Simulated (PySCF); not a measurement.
The numbers below are computed, except where a source is named.
**Si2GeH6ClO2**

The system: Si2GeH6ClO2, a small molecule (built as: Si site whose three back bonds go to OSiH3, OGeH3, Cl); neutral, doublet. The structure, one conformer, was relaxed in the gas phase by PBE0-D3(BJ)/def2-SVP. No frequency run checks that it is a minimum.

SMILES: [SiH3]O[Si](Cl)[O][GeH3]

```tsv
atom	x (Å)	y (Å)	z (Å)
Si1	0.113	-1.574	0.342
O2	0.916	-0.127	0.337
Si3	2.328	0.659	-0.080
O4	-1.484	-1.264	0.512
Ge5	-2.442	0.242	0.288
Cl6	0.476	-2.504	-1.487
H7	1.966	1.992	-0.639
H8	3.169	0.841	1.137
H9	3.078	-0.133	-1.097
H10	-2.161	1.167	1.482
H11	-3.903	-0.222	0.258
H12	-2.019	0.893	-1.039
```

EPR values by unrestricted B3LYP, IGLO-III on Cl O Si, def2-TZVP-core on Ge, pcH-1 on H (-core: s and p functions uncontracted, three tight s functions added).

(1) Predict g and the largest hyperfine couplings. Where does the spin sit?

(2) How do the isotropic couplings move with BHandHLYP?

Results:

(1) g = 2.0004, 2.0022, 2.0027. The spin sits on Si1 (80 %, bonded to 1 Cl + 2 O) by Mulliken populations.
| atom | isotope | isotropic (MHz) | dipolar, principal values (MHz) |
| --- | --- | --- | --- |
| Si1 | 29Si | -1218.9 | -109.5, 53.9, 55.5 |
| O4 | 17O | -91.7 | -17.4, 8.3, 9.1 |
| Cl6 | 35Cl | 48.0 | -24.8, -24.5, 49.2 |
| O2 | 17O | -60.8 | -23.1, 11.1, 12.0 |
| H7 | 1H | 6.9 | -1.1, -0.7, 1.8 |
| Ge5 | 73Ge | -5.9 | -2.7, 1.3, 1.4 |

(2) Si1 -1218.9 to -1249.2 MHz, O4 -91.7 to -88.3 MHz, Cl6 48.0 to 50.2 MHz, O2 -60.8 to -62.9 MHz.

Hyperfine couplings lack scalar relativity, which matters from Cu on.

Timing: of two timed runs behind this (inputs of 12 atoms), the shorter took 4.2 min of wall time and the longer 5 min, on one thread of Arm Neoverse V2. The hosts were shared with other jobs.
